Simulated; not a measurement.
Values are calculated unless marked as measured or tabulated.
Initial-state core-level shifts of the rutherfordium ion Rf2+ when its valence configuration changes from [Rn] 5f14 7s2. Code: a radial shooting solver on a logarithmic mesh with Libxc functionals. Model: scalar-relativistic Kohn-Sham, PBE, spin-polarised, spherical densities, finite nucleus; open shells are filled with parallel spins first (spin-orbit coupling, left out, can overturn this in heavy ions); Fermi nuclear charge, rms radius 5.95 fm (estimated from 0.836 A^(1/3) + 0.57 fm). Shifts are changes of the shell-averaged eigenvalues in eV (positive: less bound); the change of the density at the nucleus, which sets a Mossbauer isomer shift, is in e/bohr^3, on a base of 1.951e+07.

valence                    3s       5s       5p       5d  density at nucleus
5f14 6d0.5 7s1.5       +0.923   +0.918   +0.922   +0.932                -388
5f14 7s1 7p1           -1.782   -1.787   -1.787   -1.787                -706
5f13 7s2 7p1          -11.432  -11.104  -10.907  -10.579                +535
5f14 6d1 7s1           +1.843   +1.833   +1.839   +1.859                -755
5f12 6d2 7s2          -15.298  -14.583  -14.145  -13.414                +795
5f14 6d0.5 7s0.5 7p1   -0.887   -0.897   -0.894   -0.883               -1087
5f13.5 7s2 7p0.5       -5.664   -5.517   -5.425   -5.269                +262
5f14 7p2               -3.586   -3.594   -3.594   -3.594               -1435
5f14 7s0.5 7p1.5       -2.691   -2.697   -2.698   -2.697               -1070

Run times: 10 timed runs behind this took 0.31 to 0.33 s of wall time each (median 0.32 s), on one thread (processor not recorded).
